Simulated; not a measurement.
All-electron atom: Fr+ in [Hg] 6p5 7s1 (not the ground configuration). All-electron calculation, scalar-relativistic Kohn-Sham, AM05, spin-polarised, spherical densities, finite nucleus; open shells are filled with parallel spins first (spin-orbit coupling, left out, can overturn this in heavy ions); Fermi nuclear charge, rms radius 5.6951 fm. Program: a radial shooting solver on a logarithmic mesh with Libxc functionals.

Radial electron density D(r) = 4 pi r^2 rho(r):

| r (bohr) | D(r) (e/bohr) | spin D(r) |
|---|---|---|
| 0.0009488 | 15.36 | 0.000304 |
| 0.001113 | 19.12 | 0.000377 |
| 0.001317 | 23.93 | 0.000469 |
| 0.001546 | 29.45 | 0.000574 |
| 0.001828 | 36.34 | 0.000704 |
| 0.002146 | 44.00 | 0.000847 |
| 0.002538 | 53.23 | 0.00102 |
| 0.002979 | 63.07 | 0.00120 |
| 0.003524 | 74.27 | 0.00141 |
| 0.004135 | 85.39 | 0.00162 |
| 0.004891 | 96.93 | 0.00185 |
| 0.00574 | 107.0 | 0.00210 |
| 0.00679 | 115.7 | 0.00239 |
| 0.007968 | 121.3 | 0.00275 |
| 0.009426 | 123.5 | 0.00330 |
| 0.01106 | 122.2 | 0.00410 |
| 0.01309 | 117.8 | 0.00542 |
| 0.01536 | 112.6 | 0.00731 |
| 0.01816 | 109.2 | 0.0101 |
| 0.02149 | 111.1 | 0.0136 |
| 0.02522 | 119.8 | 0.0171 |
| 0.02983 | 135.5 | 0.0198 |
| 0.035 | 152.6 | 0.0199 |
| 0.04141 | 165.6 | 0.0162 |
| 0.04859 | 167.2 | 0.00901 |
| 0.05748 | 156.5 | 0.000813 |
| 0.06746 | 141.3 | -0.00207 |
| 0.0798 | 132.4 | 0.00555 |
| 0.09364 | 138.0 | 0.0219 |
| 0.1108 | 153.0 | 0.0369 |
| 0.13 | 159.5 | 0.0348 |
| 0.1538 | 144.8 | 0.0141 |
| 0.1805 | 116.8 | -0.00117 |
| 0.2135 | 95.80 | 0.0158 |
| 0.2505 | 97.10 | 0.0558 |
| 0.2963 | 109.1 | 0.0726 |
| 0.3477 | 108.4 | 0.0379 |
| 0.4114 | 86.83 | -0.0000505 |
| 0.4827 | 59.74 | 0.0361 |
| 0.5711 | 40.88 | 0.134 |
| 0.6755 | 33.98 | 0.172 |
| 0.7927 | 30.59 | 0.0932 |
| 0.9377 | 24.56 | -0.000981 |
| 1.1 | 17.41 | 0.0556 |
| 1.302 | 11.49 | 0.290 |
| 1.528 | 8.177 | 0.534 |
| 1.807 | 6.066 | 0.648 |
| 2.121 | 4.369 | 0.602 |
| 2.509 | 2.735 | 0.496 |
| 2.944 | 1.560 | 0.430 |
| 3.482 | 0.8398 | 0.400 |
| 4.087 | 0.4986 | 0.357 |
| 4.834 | 0.2965 | 0.264 |
| 5.673 | 0.1594 | 0.153 |
| 6.711 | 0.06438 | 0.0637 |
| 7.875 | 0.02002 | 0.0200 |
| 9.316 | 0.004052 | 0.00405 |
| 10.93 | 0.0005915 | 0.000591 |

D(r) has 4 maxima, at r = 0.00958, 0.0459, 0.127, 0.321 bohr, and minima at 0.0189, 0.0811, 0.228 bohr, inside which lie 1.86, 10.91, 30.04 electrons.

Cost: the calculation behind this took 0.43 s of wall time on one thread (processor not recorded).
